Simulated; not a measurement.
The numbers below are computed, except where a source is named.
Sg5+, 101 electrons, occupied as [Hg] 5f14 6p4 6d1 6f2 (not the ground configuration). Code: a radial shooting solver on a logarithmic mesh with Libxc functionals. Model: scalar-relativistic Kohn-Sham, PBE, spin-unpolarised, spherical densities, finite nucleus; Fermi nuclear charge, rms radius 5.97 fm (estimated from 0.836 A^(1/3) + 0.57 fm).

Normalised radial functions P(r) = r R(r), r in bohr:

| r | 6s | 5f | 6f |
|---|---|---|---|
| 0.001646 | 0.1478 | 0.0000 | 0.0000 |
| 0.002249 | 0.1637 | 0.0000 | 0.0000 |
| 0.003072 | 0.1736 | 0.0000 | 0.0000 |
| 0.004231 | 0.1717 | 0.0000 | 0.0000 |
| 0.00578 | 0.1507 | 0.0001 | 0.0000 |
| 0.007896 | 0.1025 | 0.0002 | 0.0000 |
| 0.01079 | 0.0222 | 0.0005 | 0.0001 |
| 0.01474 | -0.0854 | 0.0015 | 0.0004 |
| 0.02013 | -0.1944 | 0.0044 | 0.0012 |
| 0.02751 | -0.2510 | 0.0123 | 0.0035 |
| 0.03758 | -0.1859 | 0.0324 | 0.0091 |
| 0.05134 | 0.0279 | 0.0792 | 0.0224 |
| 0.07013 | 0.2829 | 0.1749 | 0.0493 |
| 0.09581 | 0.3216 | 0.3368 | 0.0948 |
| 0.1309 | -0.0244 | 0.5394 | 0.1512 |
| 0.1803 | -0.4486 | 0.6638 | 0.1839 |
| 0.2463 | -0.2755 | 0.5045 | 0.1342 |
| 0.3364 | 0.4319 | -0.0316 | -0.0221 |
| 0.4596 | 0.6192 | -0.7349 | -0.2151 |
| 0.6279 | -0.2196 | -1.1706 | -0.2990 |
| 0.8578 | -1.0860 | -1.1095 | -0.1808 |
| 1.172 | -1.0758 | -0.7336 | 0.1033 |
| 1.601 | -0.5315 | -0.3432 | 0.4354 |
| 2.187 | -0.1344 | -0.1062 | 0.6564 |
| 2.988 | -0.0154 | -0.0191 | 0.6297 |
| 4.082 | -0.0006 | -0.0016 | 0.3709 |
| 5.577 | 0.0000 | 0.0000 | 0.1181 |
| 7.619 | 0.0000 | 0.0000 | 0.0162 |

6s: eigenvalue -158.60 eV, 5 radial nodes at r = 0.0116, 0.0497, 0.129, 0.280, 0.589 bohr, <r> = 1.06 bohr, 90 % of the charge inside 1.49 bohr. 5f: eigenvalue -98.762 eV, 1 radial node at r = 0.332 bohr, <r> = 0.841 bohr, 90 % of the charge inside 1.29 bohr. 6f: eigenvalue -29.721 eV, 2 radial nodes at r = 0.325, 1.06 bohr, <r> = 2.78 bohr, 90 % of the charge inside 4.03 bohr.

Cost: the calculation behind this took 0.21 s on one thread (processor not recorded).
